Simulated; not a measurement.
`C[N](C)[GaH2]` + `[CH3][AlH2]` → `[AlH2][CH2][GaH2]` + dimethylamine  (formal exchange of groups at a Ga–N bond)

Isolated molecules relaxed with PBE0-D4/def2-TZVP; ΔE leaves out vibrations. CCSD(T)/CBS is the MP2 limit (def2-TZVPP, def2-QZVPP) plus CCSD(T) − MP2 in def2-TZVPP, frozen cores. This one scheme is used for every species. DFT in def2-TZVPP. B3LYP here is the variant with VWN-RPA as its local correlation; programs differ in this. For Ga outer-core shells are correlated without core-valence functions, which leaves a few kJ/mol of doubt a bond. Scalar relativity is left out up to krypton.

| level | ΔE (kJ/mol) | difference from CCSD(T)/CBS |
| --- | --- | --- |
| PBE-D4 | 44.4 | 0.5 |
| BLYP-D4 | 52.4 | 8.5 |
| PBE0-D4 | 39.7 | -4.2 |
| BHLYP-D4 | 43.0 | -0.9 |
| ωB97M-V | 41.4 | -2.5 |
| revPBE | 38.6 | -5.3 |
| BLYP | 46.8 | 2.9 |
| B3LYP | 43.7 | -0.2 |
| r2SCAN0 | 40.1 | -3.8 |
| LC-ωPBE | 39.4 | -4.5 |
| RPA@PBE/def2-TZVPP | 46.7 | 2.8 |
| HF/def2-SVP | 41.7 | -2.2 |
| HF/def2-TZVPP | 35.5 | -8.4 |
| CCSD(T)/def2-TZVPP | 45.8 | 1.9 |
| MP2/def2-QZVPP | 46.3 | 2.4 |
| SCS-MP2/def2-QZVPP | 45.8 | 1.9 |
| CCSD(T)/CBS | 43.9 | 0 |

Largest T1 diagnostic among the species: 0.015.

At CCSD(T), def2-SVP lies +11.9 kJ/mol from the extrapolated value and def2-TZVPP +1.9 kJ/mol. From BLYP to BHLYP (50 % exact exchange), in def2-TZVPP and without D4, ΔE moves by −5.9 kJ/mol.

CCSD(T)/CBS has its own doubt, a few kJ/mol and more with outer-core shells, so smaller differences from it don't rank the levels.

Wall times of runs on species here (7 to 12 atoms): BLYP-D4/def2-TZVPP single point (4 runs), 1.2 to 2.7 s each on 2 to 4 threads; PBE0-D4/def2-TZVPP single point (4 runs), 1.2 to 3.2 s each on 2 to 4 threads; MP2/def2-QZVPP single point (2 runs), 12 to 14 s each on 2 threads; CCSD(T)/def2-QZVPP single point, 6.2 min on 2 threads. They ran on Arm Neoverse V1 or Intel Xeon Platinum 8581C (where recorded). Some hosts were shared, and the program was a development build.
